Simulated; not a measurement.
Saddle point of CH$_{6}$AlNO$_{2}$, closed shell (CH₆AlNO₂ ([CH3][NH][Al]([OH])[OH]) → AlHO₂ ([O][Al][OH]) + CH₅N ([CH3][NH2]) (still joined by a long Al–N bond); bonds formed: N2–H5; bonds broken: O4–H5; bonds weakened to dative contacts: Al1–N2), PBE0-D4/def2-TZVP structure:

Al1  (1.172, -0.443, 0.875)
N2  (0.170, 0.353, -0.581)
C3  (-1.275, 0.567, -0.554)
O4  (1.703, 1.082, 1.180)
H5  (0.822, 1.143, 0.039)
O6  (1.169, -2.070, 1.306)
H7  (0.509, 0.251, -1.530)
H8  (-1.569, 1.397, -1.201)
H9  (-1.578, 0.820, 0.464)
H10  (-1.826, -0.325, -0.861)
H11  (0.703, -2.775, 0.864)
(Å)

Energies are electronic, without zero-point energy. Barriers and step energies count from the start structure reached by relaxing down the imaginary mode; all methods use the PBE0-D4 structures, on which another method's saddle can fall below an end. Basis: def2-TZVPP, with def2-QZVPP for the basis limit; cores frozen in the correlated methods. B3LYP uses VWN-RPA correlation. Extrapolation: Hartree–Fock as exp(−7.88 √X), correlation as X^−2.97.

| method | barrier (eV) | step energy (eV) |
| --- | --- | --- |
| SPW92 | 1.746 | 1.769 |
| PBE-D4 | 1.879 | 1.713 |
| BLYP-D4 | 1.980 | 1.701 |
| r2SCAN-D4 | 2.086 | 1.888 |
| B97M-V | 2.255 | 1.938 |
| PBE0-D4 | ? | 1.942 |
| B3LYP-D4 | 2.184 | 1.896 |
| r2SCAN0-D4 | 2.263 | 2.043 |
| BHLYP-D4 | 2.466 | 2.123 |
| CAM-B3LYP-D4 | 2.249 | 1.983 |
| wB97X-V | ? | 1.985 |
| wB97M-V | 2.233 | 1.959 |
| B2PLYP | 2.173 | 1.876 |
| PBE-QIDH | ? | 2.001 |
| RPA on PBE | 2.182 | 1.859 |
| HF | 2.903 | 2.371 |
| MP2 | 2.145 | 1.879 |
| CCSD | 2.375 | 2.039 |
| CCSD(T) | 2.243 | 1.941 |

(1) Fill in the withheld barriers. (An estimate is asked for; the value comes from the calculation.)

The T1 diagnostic stays at or below 0.019.

Answers

(1) The calculation gives: wB97X-V 2.255; PBE0-D4 2.140; PBE-QIDH 2.238 eV. Each is the energy of the saddle less that of the start structure, by the same method.

For comparison, the barrier by CCSD(T) at an estimated basis limit (MP2 extrapolated from triple and quadruple zeta, plus CCSD(T) − MP2 in triple zeta) is 2.257 eV.

Labels in which every atom is bracketed show which atoms are joined, not bond orders.

For scale, one of the runs: CCSD(T)/def2-TZVPP, 250 basis functions, launched by `dft run in.yaml --threads 4 --pin off --events-out ev --progress --plain --max-ram 9574MiB`. Hardware: 4 CPU threads of an Arm Neoverse V1, shared host. Wall time 2.8 min; peak host memory 5.5 GiB.
